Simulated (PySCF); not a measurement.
tert-butanol (C4H10O), singlet, at a GFN2-xTB geometry; PBE0/6-31G, IEF-PCM(water) (PySCF).

Starting point, a job that works:

Here is a job for PySCF.
```python
from pyscf import gto, scf, dft, solvent

mol = gto.M(
    atom='''
C    -0.077793   -1.375633   -0.642120
C    -0.008680    0.001837    0.028480
C    -0.519689    1.079853   -0.935188
C     1.423994    0.311345    0.461486
O    -0.785774    0.003902    1.217508
H     0.567368   -1.404962   -1.515727
H     0.242739   -2.143891    0.057587
H    -1.096848   -1.597489   -0.956432
H    -0.511908    2.049462   -0.442899
H     0.111315    1.129190   -1.818184
H    -1.539071    0.859813   -1.249717
H     2.086755    0.327957   -0.398663
H     1.764981   -0.444661    1.163260
H     1.455092    1.277300    0.957740
H    -1.701218   -0.188353    0.987015
''',
    basis='6-31g',
    charge=0,
    spin=0,
    verbose=4,
)

mf = dft.RKS(mol)
mf.xc = 'pbe0'
mf = mf.PCM()
mf.with_solvent.method = 'IEF-PCM'
mf.with_solvent.eps = 78.3553
mf.kernel()
```

It converges to -233.33596 Eh.

Edit:
```diff
 mf.with_solvent.method = 'IEF-PCM'
-mf.with_solvent.eps = 78.3553
+mf.with_solvent.eps = 'water'
 mf.kernel()
```

Task: What happens when this is run?

Result: Eps was given the solvent's name. The program stops before any SCF cycle: `TypeError: unsupported operand type(s) for -: 'str' and 'float'`.

Edit:
```diff
 mf.xc = 'pbe0'
-mf = mf.PCM()
-mf.with_solvent.method = 'IEF-PCM'
-mf.with_solvent.eps = 78.3553
+mf.PCM()
 mf.kernel()
```

Task: What does the program do after this edit?

Result: mf.PCM() returns a new object, which wasn't kept. The run ends without an error, but with the wrong result: -233.32693 Eh against -233.33596 Eh for the correct input (5.66 kcal/mol).

Edit:
```diff
 mf.with_solvent.method = 'IEF-PCM'
-mf.with_solvent.eps = 78.3553
+mf.with_solvent.eps = 1.78
 mf.kernel()
```

Task: Predict the outcome of the edited job.

Result: The optical dielectric constant of water was typed for the static one. The run ends without an error, but with the wrong result: -233.32972 Eh against -233.33596 Eh for the correct input (3.91 kcal/mol).
